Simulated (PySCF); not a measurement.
Choosing a molecule for a target property.

Species are written as SMILES; each is one conformer at its optimised geometry, gas phase, non-relativistic unless stated; the electronic structure was computed with PySCF and density fitting.

The conformers computed, where there is a choice (atom-mapped SMILES and torsion angles):
- `[CH2:1]=[CH:2][CH2:3][S:4]([CH3:5])(=[O:6])=[O:7]`: C1–C2–C3–S4 -114°, C2–C3–S4–C5 65°
- `[CH3:1][CH2:2][C:3]([CH3:4])=[O:5]`: C1–C2–C3–C4 169°
- `[CH3:1]/[CH:2]=[CH:3]\[CH2:4][OH:5]`: C2–C3–C4–O5 -167°, H–O5–C4–C3 56°

The conformers of `O=S1(=O)CCCC1` aren't listed.

(1) Wanted: static isotropic polarisability below 51 au (PBE0/def2-SVPD) and lowest triplet excitation (Tamm–Dancoff) above 3 eV (TDA PBE0/def2-SVPD), at GFN2-xTB geometries. Which candidate meets both?
A. `C(=C)CS(=O)(=O)C`
B. `CCC(C)=O`
C. `CC1COC1`
D. `C[C@@H]1CCS1(=O)=O`
E. `O=S1(=O)C=C(Cl)C(Cl)=C1`

(2) Wanted: electronic spatial extent ⟨r²⟩ about the centre of nuclear charge between 860 bohr² and 1400 bohr² (PBE0/def2-SVPD) and dipole moment above 2.5 D (PBE0/def2-SVPD), at GFN2-xTB geometries. Which candidate meets both?
A. `CC1COC1`
B. `C=CCS(C)(=O)=O`
C. `C[C@@H]1CCS1(=O)=O`
D. `CCC(C)=O`
E. `ClC1=CS(=O)(C=C1Cl)=O`
F. `C/C=C\CO`

(3) Wanted: HOMO energy between -8 eV and -7.6 eV (PBE0/def2-SVPD) and HOMO–LUMO gap below 8.5 eV (PBE0/def2-SVPD), at GFN2-xTB geometries. Which candidate meets both?
A. `CC1COC1`
B. `C=CCS(C)(=O)=O`
C. `C[C@@H]1CCS1(=O)=O`
D. `O=S1(=O)CCCC1`

(4) Wanted: smallest rotational constant above 2 GHz (GFN2-xTB) and lowest singlet excitation below 5 eV (TDDFT PBE0/def2-SVPD), at GFN2-xTB geometries. Which candidate meets both?
A. `C/C=C\CO`
B. `C[C@@H]1CCS1(=O)=O`
C. `ClC1=CS(=O)(C=C1Cl)=O`
D. `CC1COC1`
E. `C=CCS(C)(=O)=O`
F. `CCC(C)=O`

Results:

(1) C. Computed values:
```csv
species,static isotropic polarisability,lowest triplet excitation (Tamm–Dancoff)
CC1COC1,50.6 au,6.52 eV
CCC(C)=O,52.4 au,3.93 eV
C[C@@H]1CCS1(=O)=O,71.2 au,7.13 eV
C(=C)CS(=O)(=O)C,75.9 au,4.28 eV
O=S1(=O)C=C(Cl)C(Cl)=C1,97.3 au,2.57 eV
```

(2) B. Computed values:
| species | electronic spatial extent ⟨r²⟩ about the centre of nuclear charge | dipole moment |
| --- | --- | --- |
| CC1COC1 | 407 bohr² | 2.07 D |
| CCC(C)=O | 483 bohr² | 2.95 D |
| C/C=C\CO | 563 bohr² | 1.83 D |
| C[C@@H]1CCS1(=O)=O | 794 bohr² | 5.12 D |
| C=CCS(C)(=O)=O | 921 bohr² | 4.81 D |
| ClC1=CS(=O)(C=C1Cl)=O | 1826 bohr² | 3.17 D |

(3) B. Computed values:
```
           species  HOMO energy  HOMO–LUMO gap
C[C@@H]1CCS1(=O)=O     -8.26 eV        8.55 eV
     O=S1(=O)CCCC1     -8.14 eV        8.39 eV
    C=CCS(C)(=O)=O     -7.92 eV        7.20 eV
           CC1COC1     -7.19 eV        7.93 eV
```

(4) F. Computed values:
```csv
species,smallest rotational constant,lowest singlet excitation
ClC1=CS(=O)(C=C1Cl)=O,0.573 GHz,4.06 eV
C=CCS(C)(=O)=O,1.483 GHz,6.39 eV
C[C@@H]1CCS1(=O)=O,1.831 GHz,7.41 eV
C/C=C\CO,2.221 GHz,6.60 eV
CCC(C)=O,2.791 GHz,4.54 eV
CC1COC1,3.636 GHz,6.82 eV
```

Run times: 7 timed runs behind this (TDDFT PBE0/def2-SVPD; inputs of 11 to 15 atoms) took 13 s to 1.8 min of wall time each (median 39 s), on one thread of various Arm Neoverse and Intel Xeon processors (where recorded). Some hosts were shared with other jobs.
